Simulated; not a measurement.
C3H8BNO can be A, `BNCOC=C`, or B, `C=C(N)B(C)O`.

Calculated with an electronic-structure code (gas phase, PBE0-D4/def2-TZVP geometries, no zero-point term in ΔE). CBS: MP2 limit from def2 TZ/QZ plus the TZ coupled-cluster correction, frozen cores. Functionals use def2-TZVPP. Each species was taken in one conformer, which may not be the lowest.

Task: Which isomer does CCSD(T)/CBS put lower? Give the gap. (An estimate is asked.)

Result: the program gave: B, by 39.8 kcal/mol.

Task: Give E(B) − E(A) in kcal/mol with MP2/def2-TZVPP, PBE0-D4, HF/def2-TZVPP, B2PLYP, CCSD(T)/def2-TZVPP, r2SCAN-D4, CCSD/def2-TZVPP. (Estimate.)

Result: Computed: MP2/def2-TZVPP -40.7, PBE0-D4 -40.2, HF/def2-TZVPP -35.0, B2PLYP -38.4, CCSD(T)/def2-TZVPP -38.6, r2SCAN-D4 -40.8, CCSD/def2-TZVPP -38.4. None reverses the order clearly.

Largest T1 diagnostic: 0.013.

In def2-TZVPP, CCSD(T) changes the Hartree–Fock value by −3.6 kcal/mol (the triples alone add −0.2 kcal/mol) and MP2 changes it by −5.8 kcal/mol. The D4 term adds −0.9 kcal/mol with B3LYP and −0.5 kcal/mol with PBE0; it sums over pairs of atoms, weighted by their polarisabilities, and B3LYP, whose exchange is more repulsive, gets the larger term.

B3LYP here is the variant with VWN-RPA as its local correlation; programs differ in this.

Wall times of runs on species here (14 atoms): PBE0-D4/def2-TZVPP single point (2 runs), 2.5 to 4 s each; r2SCAN-D4/def2-TZVPP single point (2 runs), 3.6 to 6.5 s each; PBE0-D4/def2-TZVP relaxation (2 runs), 20 to 48 s each; CCSD(T)/def2-TZVPP single point (2 runs), 7.6 to 18 min each. They ran on 4 threads of Arm Neoverse V1 or Intel Xeon Platinum 8488C. The hosts were shared, and the program was a development build.
